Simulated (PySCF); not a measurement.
C4H5B.
Atom-mapped SMILES: `[BH:1]1[CH:2]=[CH:3][CH:4]=[CH:5]1` (hydrogens: H6 on B1; H7 on C2; H8 on C3; H9 on C4; H10 on C5)

Method used: BHandHLYP/cc-pVDZ geometry optimisation, gas phase (PySCF 2.14.0).

Task: List the bond lengths, angles and torsions at this level.

Result: 
```tsv
bond	length (Å)	order
B1–C2, B1–C5	1.579	single
C2=C3, C4=C5	1.337	double
C3–C4	1.511	single
B1–H6	1.196	single
C2–H7, C5–H10	1.083	single
C3–H8, C4–H9	1.086	single
```

Bonds in one row agree within 0.01 Å and their mean is given. Orders are formal, as drawn. A selection of angles:
```tsv
angle	degrees
C2–B1–C5	104.6
C2–B1–H6	127.7
B1–C2–C3	106.0
B1–C2–H7	130.4
C3–C2–H7	123.6
C2–C3–C4	111.7
C2–C3–H8	126.5
C4–C3–H8	121.8
```

Torsions: C5–B1–C2–C3 0° (synperiplanar); B1–C2–C3–C4 0° (synperiplanar); C2–C3–C4–C5 0° (synperiplanar); C3–C4–C5–B1 0° (synperiplanar); C2–B1–C5–C4 0° (synperiplanar).

The 3 C–C bonds span 1.337 Å (C2=C3, drawn double) to 1.511 Å (C3–C4, drawn single), a spread of 0.174 Å. B1 (ring boron) is planar (angles 127.7°, 127.7° and 104.6°, sum 360.0°, 0.00 Å off the plane of its three neighbours). The 5-membered ring B1–C2–C3–C4–C5 has internal angles of 104.6° to 111.7°; it is planar, 0.00 Å rms from its mean plane, widest ring torsion 0°. The 5 heavy atoms lie in one plane (0.001 Å rms).

Point group: C2v (tolerance 0.08 Å). Not checked by BHandHLYP/cc-pVDZ frequencies.

Run time: the BHandHLYP/cc-pVDZ geometry optimisation behind this (10 atoms in its input) took 21 s (wall time) on one thread of Arm Neoverse N1, with a peak memory of 0.44 GiB. The host was shared with other jobs, which can slow a run.
